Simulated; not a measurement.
Kinetic energies: the exact non-interacting value of the Kohn-Sham orbitals and orbital-free approximations, as 100 (|E| - |E exact|)/|E exact|, negative where the magnitude is too small. Species: Re+ [Xe] 4f14 5d5 6s1; Lr+ [Rn] 5f14 7s2; Ga21+ [Ne]. Calculated with a radial shooting solver on a logarithmic mesh with Libxc functionals: non-relativistic Kohn-Sham, exchange-only B88, spin-polarised, spherical densities, point nucleus. Every spin shell is full or empty, so the densities are truly spherical. Functionals are evaluated on that one density, not self-consistently.

functional           Re+      Lr+    Ga21+
exact (hartree)  15784.8  33558.1  1665.61
Thomas-Fermi       -4.75    -4.24    -6.34
von Weizsacker    -63.79   -67.50   -42.41
TF + vW           +31.46   +28.26   +51.25
TF + vW/9          -0.73    -0.63    +0.06
TF + vW/5          +2.49    +2.26    +5.18
LC94               -0.02    +0.04    +0.70
Perdew 92          -0.72    -0.62    +0.08
Pearson            -0.89    -0.76    -0.91
LKT               +16.28   +14.48   +29.61
Ernzerhof          -0.51    -0.45    +0.86

Run times: 3 timed runs behind this took 0.14 to 0.51 s of wall time each, on one thread (processor not recorded).
